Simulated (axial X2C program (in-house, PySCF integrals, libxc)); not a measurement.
Spin–orbit effects down a group: molecules with H, MP2

Calculated with an in-house all-electron X2C program for linear molecules (integrals from PySCF), spin-free (one-electron X2C) or two-component (2c: spin–orbit coupling with atomic mean-field Coulomb and Gaunt terms, which also bring small scalar terms), in Dyall basis sets with cores contracted in-house; open shells are unrestricted.

Basis sets: Cs dyall-cv3z, Fr dyall-cv3z, H dyall-v3z, K dyall-cv3z, Li dyall-cv3z, Rb dyall-cv3z. Frozen shells (counts by l): LiH Li 1s, H none, 2 electrons correlated; KH K 2s1p, H none, 10 electrons correlated; RbH Rb 3s2p1d, H none, 10 electrons correlated; CsH Cs 4s3p2d, H none, 10 electrons correlated; FrH Fr 5s4p3d1f, H none, 10 electrons correlated. Where the outer core of a metal is frozen, bonds come out longer and ionisation energies lower. Frozen cores can differ along the series, which adds to the trend.

```tsv
molecule	spin-free state	Re (Å)	ωe (cm⁻¹)	De (eV)	2c state	Re 2c (Å)	ωe 2c (cm⁻¹)	De 2c (eV)
LiH	M_S = 0, Λ = 0	1.600	1425.6	2.23	Ω = 0	1.600	1425.6	2.23
KH	M_S = 0, Λ = 0	2.227	1020.6	1.54	Ω = 0	2.227	1020.6	1.54
RbH	M_S = 0, Λ = 0	2.352	968.3	1.49	Ω = 0	2.352	968.5	1.49
CsH	M_S = 0, Λ = 0	2.487	910.2	1.55	Ω = 0	2.486	911.0	1.55
FrH	M_S = 0, Λ = 0	2.532	912.5	1.40	Ω = 0	2.522	919.8	1.42
```

Work out the shifts from the spin-free to the two-component result.



```json
{"molecule": "LiH", "2c state": "Ω = 0", "ΔRe (Å)": "0.000", "Δωe (cm⁻¹)": "0.0", "ΔDe (eV)": "0.00"}
{"molecule": "KH", "2c state": "Ω = 0", "ΔRe (Å)": "0.000", "Δωe (cm⁻¹)": "0.0", "ΔDe (eV)": "0.00"}
{"molecule": "RbH", "2c state": "Ω = 0", "ΔRe (Å)": "0.000", "Δωe (cm⁻¹)": "0.2", "ΔDe (eV)": "0.00"}
{"molecule": "CsH", "2c state": "Ω = 0", "ΔRe (Å)": "-0.001", "Δωe (cm⁻¹)": "0.8", "ΔDe (eV)": "0.00"}
{"molecule": "FrH", "2c state": "Ω = 0", "ΔRe (Å)": "-0.010", "Δωe (cm⁻¹)": "7.3", "ΔDe (eV)": "0.02"}
```

Shifts of one unit in the last digit are rounding.

Each entry is the lowest single determinant of a limited PBE0 search at one distance. De goes to single-determinant-based atoms at the same level (for ions the charge split of lowest energy) and is withheld (n/a) where an atom does not fit its ground term or J level. Main or longest-lived isotopes.

Run times: 10 timed runs behind this (inputs of 2 atoms) took 0.17 to 4.8 s of wall time each (median 1.6 s), on one thread of Arm Neoverse V1 (where recorded). Some hosts were shared, so the times are rough.
